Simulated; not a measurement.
Results of a calculation; reference values are marked as such.
Mean radius of the outermost occupied orbital (bohr) across the periodic table, ions of charge +3 in their NIST ground configurations, period by period with the f blocks last; some elements are not shown. Level of theory: Dirac Kohn-Sham, BLYP, spin-unpolarised, spherical densities, finite nucleus; open shells are shared between the two j in proportion to 2j + 1; Fermi nuclear charge, rms radius of each element as measured or else 0.836 A^(1/3) + 0.57 fm (a radial shooting solver on a logarithmic mesh with Libxc functionals).

B 0.326(1s)  C 1.28(2s)  N 1.11(2s)  O 0.978(2s)  F 0.877(2s)  Ne 0.796(2s)
Mg 0.672(2s)  Al 0.623(2s)  Si 1.84(3s)  P 1.67(3s)  S 1.67(3p)  Cl 1.52(3p)  Ar 1.40(3p)
K 1.30(3p)  Ca 1.21(3p)  Sc 1.13(3p)  Ti 1.27(3d)  V 1.19(3d)  Cr 1.11(3d)  Mn 1.05(3d)  Fe 0.994(3d)  Co 0.944(3d)  Ni 0.900(3d)  Cu 0.860(3d)  Zn 0.824(3d)  Ga 0.791(3d)  Ge 1.85(4s)  As 1.74(4s)  Se 1.89(4p)  Br 1.78(4p)  Kr 1.67(4p)
Rb 1.58(4p)  Sr 1.50(4p)  Zr 1.86(4d)  Nb 1.73(4d)  Mo 1.62(4d)  Tc 1.53(4d)  Ru 1.45(4d)  Rh 1.38(4d)  Pd 1.32(4d)  Ag 1.26(4d)  Cd 1.21(4d)  In 1.16(4d)  Sn 2.13(5s)  Sb 2.03(5s)  Te 2.26(5p)  I 2.14(5p)  Xe 2.04(5p)
Cs 1.94(5p)  Ba 1.86(5p)  Lu 1.41(5p)  Hf 1.97(5d)  Ta 1.88(5d)  W 1.79(5d)  Re 1.71(5d)  Os 1.64(5d)  Ir 1.57(5d)  Pt 1.51(5d)  Au 1.46(5d)  Hg 1.41(5d)  Tl 1.36(5d)  Pb 2.10(6s)  Bi 2.02(6s)  Po 2.44(6p)  At 2.33(6p)  Rn 2.23(6p)
Fr 2.14(6p)  Ra 2.06(6p)  Lr 1.56(6p)  Rf 2.71(7s)  Db 2.13(6d)  Sg 2.04(6d)  Bh 1.96(6d)  Hs 2.39(7s)
La 1.78(5p)  Ce 1.74(5p)  Pr 1.71(5p)  Nd 1.67(5p)  Pm 1.64(5p)  Sm 1.61(5p)  Eu 1.58(5p)  Gd 1.56(5p)  Tb 1.53(5p)  Dy 1.51(5p)  Ho 1.49(5p)  Er 1.47(5p)  Tm 1.44(5p)  Yb 1.42(5p)
Ac 1.99(6p)  Th 1.94(6p)  Pa 1.89(6p)  U 1.85(6p)  Np 1.81(6p)  Pu 1.78(6p)  Am 1.75(6p)  Cm 1.72(6p)  Bk 1.70(6p)  Cf 1.67(6p)  Es 1.65(6p)  Fm 1.62(6p)  Md 1.60(6p)  No 1.58(6p)

Timing: 102 timed runs behind this took 0.03 to 3.4 s of wall time each (median 0.15 s), on one thread (processor not recorded).
